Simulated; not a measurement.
Results of a calculation; reference values are marked as such.
Re2+, 73 electrons, occupied as [Xe] 4f14 5d5 (the NIST ground configuration). Code: a radial shooting solver on a logarithmic mesh with Libxc functionals. Model: scalar-relativistic Kohn-Sham, PBE, spin-polarised, spherical densities, finite nucleus; open shells are filled with parallel spins first (spin-orbit coupling, left out, can overturn this in heavy ions); Fermi nuclear charge, rms radius 5.3698 fm.

Local quantities along the radius. ELF = 1/(1 + alpha^2) is the electron localisation function; alpha = (tau - tau_W)/tau_unif compares the Pauli kinetic energy density with that of the uniform gas (summed over spins); s = |grad rho|/(2 (3 pi^2)^(1/3) rho^(4/3)) is the reduced gradient; 4 pi r^2 rho is in e/bohr. tau is taken from the large components.

r (bohr),ELF,alpha,s,4 pi r^2 rho
0.001645,0.999,0.02660,0.7103,17.07
0.002229,0.999,0.03054,0.6445,25.99
0.002997,0.999,0.03688,0.6050,37.97
0.004062,0.998,0.04801,0.5868,53.76
0.005461,0.995,0.06768,0.5901,71.44
0.007401,0.989,0.1078,0.6155,88.91
0.009951,0.964,0.1932,0.6607,100.5
0.01349,0.860,0.4027,0.7145,102.3
0.01813,0.577,0.8570,0.7146,95.55
0.02457,0.340,1.394,0.5443,91.40
0.03304,0.426,1.162,0.3190,104.1
0.04478,0.682,0.6832,0.2986,129.8
0.0602,0.726,0.6150,0.4158,137.4
0.08159,0.463,1.077,0.4759,115.8
0.1097,0.376,1.290,0.2654,108.7
0.1487,0.673,0.6971,0.2554,126.7
0.1999,0.645,0.7417,0.4700,105.3
0.2709,0.269,1.649,0.3801,67.16
0.3642,0.577,0.8554,0.1674,75.65
0.4936,0.698,0.6570,0.3903,69.33
0.6636,0.431,1.149,0.5847,36.81
0.8994,0.385,1.264,0.4797,20.11
1.209,0.629,0.7673,0.5541,13.41
1.639,0.570,0.8680,0.8483,6.528
2.203,0.351,1.361,1.288,2.347
2.986,0.130,2.587,2.277,0.5874
4.015,0.019,7.118,5.069,0.08963
5.441,0.001,38.26,16.43,0.005221

On this mesh the ELF has minima near r = 0.025, 0.095, 0.27, 0.77 bohr, which separate the shells, and maxima near 0.052 (0.74), 0.17 (0.72), 0.42 (0.70), 1.4 (0.64).

Time and hardware: the run behind this took 0.29 s of wall time on one thread of Arm Neoverse V2. The host was shared with other jobs, which can slow a run.
